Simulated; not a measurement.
`S[PH][GaH2]` + `[OH][AlH2]` → `[AlH2][O][GaH2]` + `PS` at 500 K and 1 bar (cleavage of the Ga–P bond).

Computed with an electronic-structure code on PBE0-D4/def2-TZVP structures; ΔE is electronic, products minus reactants. CCSD(T)/CBS is the MP2 limit (def2-TZVPP, def2-QZVPP) plus CCSD(T) − MP2 in def2-TZVPP, frozen cores. This one scheme is used for every species. For Ga outer-core shells are correlated without core-valence functions, which leaves a few kJ/mol of doubt a bond. Scalar relativity is left out up to krypton. Each species was taken in one conformer, which may not be the lowest. Close contacts that the SMILES don't draw, and that count in the energies: Ga···S 2.53 Å in `S[PH][GaH2]`.

```tsv
species	CCSD(T)/CBS energy (Eh)	H − E (kJ/mol)	S (J/(mol·K))
`S[PH][GaH2]`	-2665.06354	126.1	372.3
`[OH][AlH2]`	-319.03157	95.7	286.7
`[AlH2][O][GaH2]`	-2243.58748	119.9	379.7
`PS`	-740.51379	96.2	298.4
```

H − E and S are ideal-gas, rigid-rotor, harmonic terms from PBE0-D4/def2-TZVP, for one conformer and one mirror image of each species. 1 Eh = 2625.50 kJ/mol, R = 8.31446 J/(mol·K).

Problem. By hand: ΔE, ΔH, ΔS and ΔG.

Solution. ΔE = (-2243.58748) + (-740.51379) − (-2665.06354) − (-319.03157) = -0.00616 Eh = -16.2 kJ/mol. Δ(H − E) = 119.9 + 96.2 − 126.1 − 95.7 = -5.7, so ΔH = -21.9 kJ/mol. ΔS = 379.7 + 298.4 − 372.3 − 286.7 = 19.1 J/(mol·K). ΔG = -21.9 − 500 × (19.1)/1000 = -31.4 kJ/mol.

Problem. By hand: the equilibrium constant, and the temperature at which ΔG would vanish if ΔH and ΔS stayed fixed.

Solution. log₁₀ K = −ΔG/(RT ln 10) = 3.3. ΔH and −TΔS have one sign here, so there is no such temperature.

TΔS isn't small against ΔH here. A doubt of 5 kJ/mol in ΔE shifts log₁₀ K by 0.5 here. Other conformers and mirror images would add mixing entropy, several J/(mol·K) or more a flexible species. These are equilibria of isolated gas molecules and say nothing of rates. Largest T1 diagnostic: 0.015 (customary marks: 0.02 for closed shells, 0.045 for open ones).

Wall times of runs on species here (5 to 7 atoms): PBE0-D4/def2-TZVPP single point (4 runs), 0.7 to 2.2 s each; MP2/def2-QZVPP single point (2 runs), 7.5 to 12 s each; CCSD(T)/def2-TZVPP single point (4 runs), 2.9 to 36 s each; PBE0-D4/def2-TZVP relaxation (4 runs), 2.9 to 23 s each; PBE0-D4/def2-TZVP vibrational analysis (4 runs), 20 to 65 s each; CCSD(T)/def2-QZVPP single point (2 runs), 30 to 47 s each. They ran on 2 threads of various AMD EPYC and Arm Neoverse processors (where recorded). Some hosts were shared, so the times are rough. The program was a development build.
